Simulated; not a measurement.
`C=[N][AlH][SiH3]` → `C=[N][AlH2]` + `[SiH2]` at 298.15 K and 1 bar (silylene loss).

Program: an electronic-structure code. Geometries: PBE0-D4/def2-TZVP. ΔE: electronic, gas phase. CCSD(T)/CBS adds triple-zeta CCSD(T) − MP2 to the extrapolated MP2 energy (def2 sets, frozen cores). This one scheme is used for every species. Each species was taken in one conformer, which may not be the lowest.

| species | CCSD(T)/CBS energy (Eh) | H − E (kJ/mol) | S (J/(mol·K)) |
| --- | --- | --- | --- |
| `C=[N][AlH][SiH3]` | -627.43666 | 183.1 | 357.6 |
| `C=[N][AlH2]` | -337.15304 | 128.7 | 278.7 |
| `[SiH2]` | -290.19011 | 40.6 | 207.5 |

H − E and S are ideal-gas, rigid-rotor, harmonic terms from PBE0-D4/def2-TZVP, for one conformer and one mirror image of each species. 1 Eh = 2625.50 kJ/mol, R = 8.31446 J/(mol·K).

**Question.** By hand: ΔE, ΔH, ΔS and ΔG.

**Answer.** ΔE = (-337.15304) + (-290.19011) − (-627.43666) = 0.09351 Eh = 245.5 kJ/mol. Δ(H − E) = 128.7 + 40.6 − 183.1 = -13.8, so ΔH = 231.7 kJ/mol. ΔS = 278.7 + 207.5 − 357.6 = 128.6 J/(mol·K). ΔG = 231.7 − 298.15 × (128.6)/1000 = 193.4 kJ/mol.

**Question.** By hand: the equilibrium constant, and the temperature at which ΔG would vanish if ΔH and ΔS stayed fixed.

**Answer.** log₁₀ K = −ΔG/(RT ln 10) = -33.9. ΔG = 0 at ΔH/ΔS = 1802 K.

The number of gas molecules changes by +1, which sets the sign of ΔS. A doubt of 5 kJ/mol in ΔE shifts log₁₀ K by 0.9 here. Other conformers and mirror images would add mixing entropy, several J/(mol·K) or more a flexible species. Modes under 60 cm⁻¹, often nearly free rotors, make the harmonic entropy too high. These are equilibria of isolated gas molecules and say nothing of rates. Largest T1 diagnostic: 0.015 (customary marks: 0.02 for closed shells, 0.045 for open ones).

Wall times of runs on species here (3 to 10 atoms): PBE0-D4/def2-TZVP relaxation (3 runs), 1.3 s to 3.9 min each; PBE0-D4/def2-TZVP vibrational analysis (3 runs), 0.9 s to 2.1 min each. They ran on 2 threads of Arm Neoverse V1 or Intel Xeon 6975P-C (where recorded). Some hosts were shared with other jobs. The program was a development build.
